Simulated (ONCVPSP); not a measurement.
Transferability test, ONCV potential for Cm (Z = 96)

ONCVPSP 4.0.1 input, shortened (lines: element, Z, core and valence counts, functional; n l f; lmax; l rc ep ncon nbas qcut; lloc lpopt rc5 dvloc0; l nproj debl; icmod fcfact rcfact), LDA (Perdew-Zunger), scalar-relativistic:

```
  Cm 96.00   13    5        3      upf
    1    0    2.00
    2    0    2.00
    2    1    6.00
    3    0    2.00
    3    1    6.00
    3    2   10.00
    4    0    2.00
    4    1    6.00
    4    2   10.00
    4    3   14.00
    5    0    2.00
    5    1    6.00
    5    2   10.00
    5    3    7.00
    6    0    2.00
    6    1    6.00
    6    2    1.00
    7    0    1.50
    3
    0    2.30    0.00    4    8    3.90
    1    2.25    0.00    3    7    6.10
    2    4.00    0.00    3    8    3.70
    3    1.30    0.00    4    9   15.30
    4    5    1.25    3.00
    0    2    2.20
    1    2    3.90
    2    2    0.90
    3    1    2.90
    3    4.50    1.70
```

Energies are relative to the spin-unpolarised reference configuration 5f7 6s2 6p6 6d1 7s1.5; without spin polarisation the order of configurations can differ from experiment.

Task: Give the all-electron excitation energy and the error of the potential for: 5f7 6s2 6p6 6d1 7s2; 5f7 6s2 6p6 6d1 7s1; 5f7 6s2 6p6 6d1 7s0; 5f7 6s2 6p6 6d1 7s0 7p2.

Result:

```csv
valence configuration,charge,ΔE all-electron (eV),error AE − PS (meV)
5f7 6s2 6p6 6d1 7s2,0,-3.007,+1.3
5f7 6s2 6p6 6d1 7s1,+1,4.379,-3.2
5f7 6s2 6p6 6d1 7s0,+2,17.525,-19
5f7 6s2 6p6 6d1 7s0 7p2,0,4.608,+1.5
```

Levels in the configuration 5f7 6s2 6p6 6d1 7s0 7p2:

```json
{"level": "5f", "all-electron (eV)": "-9.931", "pseudo (eV)": "-9.957"}
{"level": "6s", "all-electron (eV)": "-59.330", "pseudo (eV)": "-59.351"}
{"level": "6p", "all-electron (eV)": "-29.104", "pseudo (eV)": "-29.093"}
{"level": "6d", "all-electron (eV)": "-4.480", "pseudo (eV)": "-4.462"}
{"level": "7p", "all-electron (eV)": "-2.453", "pseudo (eV)": "-2.454"}
```

Note: ghosts flagged at negative energy: s at -45.0 eV; GHOST(+) flagged for d at 56.1 eV, p at 104.4 eV. A true bound ghost makes a file unfit for plane-wave use.

The ONCVPSP run behind this needed 6.7 s of wall time on one thread (processor not recorded).
